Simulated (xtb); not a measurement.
xtb input (GFN-FF):

```bash
xtb mol.xyz --gfnff --opt tight --chrg -2 --uhf 0
```
mol.xyz:
```
4

Li    -0.00000000    -0.00000000    -0.00000000
F      1.87520030    -0.00004519    -0.02881500
F     -0.93760611     1.62418276     0.01147264
F     -0.93759420    -1.62413757     0.01734236
```

Output:

```
           -------------------------------------------------
          |                Calculation Setup                |
           -------------------------------------------------

          ==================== Thresholds ====================
          CN  :   150.00000
          rep :   500.00000
          disp:  2500.00000
          HB1 :   250.00000
          HB2 :   450.00000

          Pauling EN used:
          Z : 3  EN :  0.98
          Z : 9  EN :  3.98
          electric field strengths (au): 0.000

           -------------------------------------------------
          |           Force Field Initialization            |
           -------------------------------------------------

          distances ...
          ----------------------------------------
          generating topology and atomic info file ...
          pair mat ...
          computing topology distances matrix with Floyd-Warshall algo ...
          making topology EEQ charges ...
          #fragments for EEQ constrain: 1
          ----------------------------------------
          generating topology and atomic info file ...
          pair mat ...
          computing topology distances matrix with Floyd-Warshall algo ...
          making topology EEQ charges ...
          #fragments for EEQ constrain: 1
          rings ...
          # BATM   0
          # H in HB   0

  atom   neighbors  erfCN metchar sp-hybrid imet pi  qest     coordinates
    1  Li      3    2.78   0.03         3    1    0   0.358   -0.000000   -0.000000   -0.000000
    2  F       1    0.97   0.00         0    0    0  -0.786    3.543615   -0.000085   -0.054452
    3  F       1    0.97   0.00         0    0    0  -0.786   -1.771819    3.069261    0.021680
    4  F       1    0.97   0.00         0    0    0  -0.786   -1.771796   -3.069175    0.032772

          #atoms :   4
          #bonds :   3
          #angl  :   3
          #tors  :   0
          #nmol  :   1
          #optfrag :   1
           -------------------------------------------------
          |                   G F N - F F                   |
          |          A general generic force-field          |
          |                  Version 1.0.3                  |
           -------------------------------------------------
          Number of HB bonds (bound hydrogen)     0
          Number of HB bonds (unbound hydrogen)   0
          Number of XB bonds                      0

 E+G (total)                   0 d,  0 h,  0 min,  0.000 sec
 distance/D3 list               ...        0 min,  0.000 sec (  1.210%)
 non bonded repulsion           ...        0 min,  0.000 sec ( 16.861%)
 dCN                            ...        0 min,  0.000 sec (  2.775%)
 EEQ energy and q               ...        0 min,  0.000 sec ( 13.608%)
 D3                             ...        0 min,  0.000 sec ( 14.105%)
 EEQ gradient                   ...        0 min,  0.000 sec (  9.851%)
 bonds                          ...        0 min,  0.000 sec (  9.787%)
 bend and torsion               ...        0 min,  0.000 sec (  5.771%)
 bonded ATM                     ...        0 min,  0.000 sec (  0.600%)
 HB/XB (incl list setup)        ...        0 min,  0.000 sec ( 12.490%)

         :::::::::::::::::::::::::::::::::::::::::::::::::::::
         ::                     SUMMARY                     ::
         :::::::::::::::::::::::::::::::::::::::::::::::::::::
         :: total energy              -2.063034521572 Eh    ::
         :: gradient norm              0.001221939900 Eh/a0 ::
         ::.................................................::
         :: bond energy               -0.076282935328 Eh    ::
         :: angle energy               0.000035176301 Eh    ::
         :: torsion energy             0.000000000000 Eh    ::
         :: repulsion energy           0.001564837235 Eh    ::
         :: electrostat energy        -1.987687398223 Eh    ::
         :: dispersion energy         -0.000664201557 Eh    ::
         :: HB energy                  0.000000000000 Eh    ::
         :: XB energy                  0.000000000000 Eh    ::
         :: bonded atm energy          0.000000000000 Eh    ::
         :: external energy            0.000000000000 Eh    ::
         :: add. restraining           0.000000000000 Eh    ::
         :: total charge              -2.000000000000 e     ::
         :::::::::::::::::::::::::::::::::::::::::::::::::::::

      -----------------------------------------------------------
     |                   =====================                   |
     |                        A N C O P T                        |
     |                   =====================                   |
     |               Approximate Normal Coordinate               |
     |                Rational Function Optimizer                |
      -----------------------------------------------------------
      -----------------------------------------------------------
     |                   =====================                   |
     |                        A N C O P T                        |
     |                   =====================                   |
     |               Approximate Normal Coordinate               |
     |                Rational Function Optimizer                |
      -----------------------------------------------------------

          ...................................................
          :                      SETUP                      :
          :.................................................:
          :   optimization level             tight          :
          :   max. optcycles                   200          :
          :   ANC micro-cycles                  20          :
          :   degrees of freedom                 6          :
          :.................................................:
          :   RF solver                   davidson          :
          :   write xtbopt.log                true          :
          :   linear?                        false          :
          :   energy convergence         0.1000000E-05 Eh   :
          :   grad. convergence          0.8000000E-03 Eh/α :
          :   maxmium RF displ.          1.0000000          :
          :   Hlow (freq-cutoff)         0.1000000E-01      :
          :   Hmax (freq-cutoff)         5.0000000          :
          :   S6 in model hess.         20.0000000          :
          ...................................................

generating ANC from exact Hessian ...
Using GFN-FF Lindh-Hessian
 Shifting diagonal of input Hessian by    5.4596654139773045E-003
 Lowest  eigenvalues of input Hessian
    0.000000    0.000000    0.000000    0.000000    0.000000    0.000000
    0.010000    0.017114    0.017114    0.142041    0.346035    0.346035
 Highest eigenvalues
    0.010000    0.017114    0.017114    0.142041    0.346035    0.346035

........................................................................
.............................. CYCLE    1 ..............................
........................................................................
     iter. time                 ...        0 min,  0.000 sec
 * total energy  :    -2.0630345 Eh     change        0.0000000E+00 Eh
   gradient norm :     0.0012219 Eh/α   predicted     0.0000000E+00 (   0.00%)
   displ. norm   :     0.0129032 α      lambda       -0.1050877E-04
   maximum displ.:     0.0129032 α      in ANC's #4, #2, #3, ...

........................................................................
.............................. CYCLE    2 ..............................
........................................................................
     iter. time                 ...        0 min,  0.000 sec
 * total energy  :    -2.0630470 Eh     change       -0.1248379E-04 Eh
   gradient norm :     0.0007148 Eh/α   predicted    -0.5256022E-05 ( -57.90%)
   displ. norm   :     0.0181849 α      lambda       -0.8666947E-05
   maximum displ.:     0.0181849 α      in ANC's #4, #2, #1, ...

........................................................................
.............................. CYCLE    3 ..............................
........................................................................
     iter. time                 ...        0 min,  0.000 sec
 * total energy  :    -2.0630536 Eh     change       -0.6631734E-05 Eh
   gradient norm :     0.0000181 Eh/α   predicted    -0.4333584E-05 ( -34.65%)
   displ. norm   :     0.0004714 α      lambda       -0.4451885E-08
   maximum displ.:     0.0004714 α      in ANC's #4, #1, #2, ...

........................................................................
.............................. CYCLE    4 ..............................
........................................................................
     iter. time                 ...        0 min,  0.000 sec
 * total energy  :    -2.0630536 Eh     change       -0.4322579E-08 Eh
   gradient norm :     0.0000003 Eh/α   predicted    -0.2838053E-08 ( -34.34%)
   displ. norm   :     0.0000074 α      lambda       -0.1992260E-08
   maximum displ.:     0.0000074 α      in ANC's #4, #1, #2, ...

   *** GEOMETRY OPTIMIZATION CONVERGED AFTER 4 ITERATIONS ***

------------------------------------------------------------------------
 total energy gain   :        -0.0000191 Eh       -0.0120 kcal/mol
 total RMSD          :         0.0157797 a0        0.0084 Å
 total power (kW/mol):        -0.0125498 (step) -108.8782 (real)
------------------------------------------------------------------------

 ANCopt (total)                0 d,  0 h,  0 min,  0.000 sec
 optimizer setup                ...        0 min,  0.000 sec (  9.612%)
 model hessian                  ...        0 min,  0.000 sec ( 12.626%)
 ANC generation                 ...        0 min,  0.000 sec ( 13.325%)
 coordinate transformation      ...        0 min,  0.000 sec (  2.354%)
 single point calculation       ...        0 min,  0.000 sec ( 14.020%)
 optimization log               ...        0 min,  0.000 sec ( 11.700%)
 hessian update                 ...        0 min,  0.000 sec (  1.582%)
 rational function              ...        0 min,  0.000 sec ( 16.607%)

================
 final structure:
================
4
 xtb: 6.7.1
Li          -0.00000000225912        0.00000000014320       -0.00000000433055
F            1.88484122540864       -0.00004542428185       -0.02896314445696
F           -0.94242660383617        1.63253313888213        0.01153162548266
F           -0.94241462931336       -1.63248771474347        0.01743152330485
Note: The following floating-point exceptions are signalling: IEEE_UNDERFLOW_FLAG IEEE_DENORMAL
normal termination of xtb

 Bond Distances (Angstroems)
 ---------------------------
Li1-F2=1.8851        Li1-F3=1.8851        Li1-F4=1.8851        F2-Li1=1.8851        F3-Li1=1.8851        F4-Li1=1.8851
 F  Li Rav=1.8851 sigma=0.0000  Rmin=1.8851  Rmax=1.8851     3

 selected bond angles (degree)
 --------------------
F3-Li1-F2=120.00               F4-Li1-F2=120.00               F4-Li1-F3=120.00

 selected dihedral angles (degree)
 ---------------------------------

           -------------------------------------------------
          |                Final Singlepoint                |
           -------------------------------------------------
         :::::::::::::::::::::::::::::::::::::::::::::::::::::
         ::                     SUMMARY                     ::
         :::::::::::::::::::::::::::::::::::::::::::::::::::::
         :: total energy              -2.063053641419 Eh    ::
         :: gradient norm              0.000000280256 Eh/a0 ::
         ::.................................................::
         :: bond energy               -0.075553278970 Eh    ::
         :: angle energy               0.000034471224 Eh    ::
         :: torsion energy             0.000000000000 Eh    ::
         :: repulsion energy           0.001448730939 Eh    ::
         :: electrostat energy        -1.988321843462 Eh    ::
         :: dispersion energy         -0.000661721151 Eh    ::
         :: HB energy                  0.000000000000 Eh    ::
         :: XB energy                  0.000000000000 Eh    ::
         :: bonded atm energy          0.000000000000 Eh    ::
         :: external energy            0.000000000000 Eh    ::
         :: add. restraining           0.000000000000 Eh    ::
         :: total charge              -2.000000000000 e     ::
         :::::::::::::::::::::::::::::::::::::::::::::::::::::

           -------------------------------------------------
          |                Property Printout                |
           -------------------------------------------------

molecular dipole:
                 x           y           z       tot (Debye)
 q only:        0.000       0.000      -0.000       0.000
           -------------------------------------------------
          |                Geometry Summary                 |
           -------------------------------------------------

      molecular mass/u    :       63.9352461
   center of mass at/Å    :       -0.0000000      -0.0000000       0.0000000
  moments of inertia/u·Å² :        0.1012653E+03   0.1012653E+03   0.2025305E+03
rotational constants/cm⁻¹ :        0.1664700E+00   0.1664700E+00   0.8323501E-01

optimized geometry written to: xtbopt.xyz

           -------------------------------------------------
          | TOTAL ENERGY               -2.063053641419 Eh   |
          | GRADIENT NORM               0.000000280256 Eh/α |
           -------------------------------------------------
########################################################################
[WARNING] Runtime exception occurred
-1- gfnff_setup: Could not read topology file.
########################################################################

------------------------------------------------------------------------
------------------------------------------------------------------------
 total:
 SCF:
 ANC optimizer:
```

It need not be the lowest isomer of its formula.
